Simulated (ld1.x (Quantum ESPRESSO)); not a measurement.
**Scattering properties, PAW potential for terbium**

```json
{
  "Element": "Tb (Z = 65)",
  "Generator": "ld1.x (Quantum ESPRESSO) 7.5",
  "Type": "PAW",
  "Functional": "PBE",
  "Relativity": "fully relativistic",
  "Frozen core": "[Kr] 4d10",
  "Valence charge": "19",
  "Reference configuration": "4f9 5s2 5p6 5d0 6s1 6p0 (charge +1)",
  "Partial waves": "5s (bound): rcut 2.05, rcutus 2.30 bohr; 6s (bound): rcut 2.05, rcutus 2.30 bohr; 5p (bound): rcut 2.05, rcutus 3.44 bohr; 6p (bound, empty): rcut 2.05, rcutus 3.44 bohr; 5d (bound, empty): rcut 2.90, rcutus 3.85 bohr; 5d channel at -0.2 Ry: rcut 2.90, rcutus 3.85 bohr; 4f (bound): rcut 0.80, rcutus 1.10 bohr; 4f channel at 2 Ry: rcut 0.80, rcutus 1.10 bohr",
  "Local potential": "all-electron potential smoothed inside 1.70 bohr (lloc = -1)",
  "Core correction": "Bessel-smoothed model core, default radius (core density twice the valence density)",
  "Augmentation charge": "BESSEL, radius 0.90 bohr"
}
```

Open shells are filled in proportion to 2j + 1 (rel_dist='average').

The phase is arctan(r·u′/u) with u = r·R(r), unwrapped; energies in Ry, scanned from -6 to 5 Ry. A pole is an energy at which the radial function vanishes at the test radius. The pseudo phase is shifted by a multiple of π to meet the all-electron one at the reference energy, and phase errors are pseudo minus all-electron; the curves can meet again beyond the range given. Levels narrower than the energy grid can be missing from the lists of poles.

```
channel  radius (bohr)  reference energy (Ry)  poles, all-electron      poles, pseudo  unbroken range about the reference energy with phases within 0.05 rad  phase error 1 Ry above the reference energy (rad)
      s           4.19                  -0.64          -0.07, 3.27        -0.07, 3.29                                                        the whole range                                             +0.000
   p1/2           4.19                  -0.42    -2.51, 0.50, 4.00  -2.51, 0.46, 2.77                                                              below 1.0                                             -0.013
   p3/2           4.19                  -0.39    -2.19, 0.66, 4.26  -2.19, 0.60, 2.72                                                              below 1.1                                             -0.014
   d3/2           4.19                  -0.52          -0.36, 1.92        -0.36, 4.15                                                            -0.5 to 0.2                                             +0.302
   d5/2           4.19                  -0.50          -0.33, 1.96        -0.33, 2.83                                                            -0.7 to 0.4                                             +0.143
   f5/2           4.19                  -0.72    -0.71, 1.29, 4.04  -0.71, 1.29, 4.04                                                        the whole range                                             +0.000
   f7/2           4.19                  -0.66    -0.66, 1.30, 4.05  -0.66, 1.30, 4.06                                                        the whole range                                             +0.000
```

The ghost test of this file was not conclusive.

Phases in the p1/2 channel:

| E (Ry) | all-electron | pseudo |
| --- | --- | --- |
| -6.00 | 1.467 | 1.467 |
| -5.74 | 1.465 | 1.465 |
| -5.48 | 1.462 | 1.462 |
| -5.22 | 1.459 | 1.459 |
| -4.96 | 1.455 | 1.455 |
| -4.70 | 1.452 | 1.452 |
| -4.44 | 1.447 | 1.447 |
| -4.18 | 1.443 | 1.443 |
| -3.92 | 1.438 | 1.438 |
| -3.66 | 1.432 | 1.432 |
| -3.40 | 1.425 | 1.425 |
| -3.14 | 1.417 | 1.417 |
| -2.88 | 1.406 | 1.406 |
| -2.62 | 1.384 | 1.384 |
| -2.36 | -1.745 | -1.745 |
| -2.10 | -1.767 | -1.767 |
| -1.84 | -1.789 | -1.789 |
| -1.58 | -1.819 | -1.819 |
| -1.32 | -1.862 | -1.863 |
| -1.06 | -1.936 | -1.937 |
| -0.80 | -2.093 | -2.094 |
| -0.54 | -2.599 | -2.599 |
| -0.28 | -3.946 | -3.947 |
| -0.02 | -4.462 | -4.466 |
| 0.24 | -4.627 | -4.633 |
| 0.50 | -4.712 | -4.723 |
| 0.76 | -4.774 | -4.795 |
| 1.02 | -4.832 | -4.876 |
| 1.28 | -4.902 | -5.022 |
| 1.54 | -5.016 | -5.601 |
| 1.80 | -5.288 | -7.305 |
| 2.06 | -6.329 | -7.654 |
| 2.32 | -7.332 | -7.763 |
| 2.58 | -7.591 | -7.822 |
| 2.84 | -7.696 | -7.865 |
| 3.10 | -7.753 | -7.904 |
| 3.36 | -7.792 | -7.946 |
| 3.62 | -7.820 | -8.001 |
| 3.88 | -7.844 | -8.097 |
| 4.14 | -7.865 | -8.344 |
| 4.40 | -7.885 | -9.533 |
| 4.66 | -7.906 | -10.556 |
| 4.92 | -7.929 | -10.770 |

The run behind this took 2.7 s (wall time) on one thread (processor not recorded).
